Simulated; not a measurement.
Isoelectronic series with 17 electrons, each ion in its NIST ground configuration. Method: Dirac Kohn-Sham, BLYP, spin-unpolarised, spherical densities, finite nucleus; open shells are shared between the two j in proportion to 2j + 1; Fermi nuclear charge, rms radius of each element as measured or else 0.836 A^(1/3) + 0.57 fm; computed with a radial shooting solver on a logarithmic mesh with Libxc functionals. Total energies (hartree) and mean radii <r> (bohr):

ion    configuration  E (hartree)   3p3/2   3p1/2   3s1/2
Te35+   [Ne] 3s2 3p5  -5827.38366  0.2867  0.2783  0.2920
Xe37+   [Ne] 3s2 3p5  -6332.39066  0.2737  0.2650  0.2785
Ba39+   [Ne] 3s2 3p5   -6860.7195  0.2617  0.2528  0.2661
Ce41+   [Ne] 3s2 3p5   -7412.7770  0.2508  0.2415  0.2546
Nd43+   [Ne] 3s2 3p5   -7988.9964  0.2406  0.2311  0.2439
Sm45+   [Ne] 3s2 3p5   -8589.8105  0.2313  0.2215  0.2340
Gd47+   [Ne] 3s2 3p5   -9215.7634  0.2226  0.2125  0.2248
Dy49+   [Ne] 3s2 3p5   -9867.3753  0.2145  0.2041  0.2161
Er51+   [Ne] 3s2 3p5  -10545.2334  0.2069  0.1962  0.2080
Yb53+   [Ne] 3s2 3p5  -11249.9307  0.1999  0.1888  0.2004
Hf55+   [Ne] 3s2 3p5  -11982.1575  0.1933  0.1819  0.1932
W57+    [Ne] 3s2 3p5  -12742.6348  0.1870  0.1753  0.1865
Os59+   [Ne] 3s2 3p5  -13532.1015  0.1812  0.1691  0.1800
Pt61+   [Ne] 3s2 3p5  -14351.4484  0.1756  0.1632  0.1739
Hg63+   [Ne] 3s2 3p5  -15201.5232  0.1704  0.1576  0.1682
Pb65+   [Ne] 3s2 3p5  -16083.3300  0.1655  0.1523  0.1626
Po67+   [Ne] 3s2 3p5  -16997.8775  0.1608  0.1472  0.1574

Timing: 17 timed runs behind this needed 0.07 to 0.08 s of wall time each (median 0.07 s), on one thread (processor not recorded).
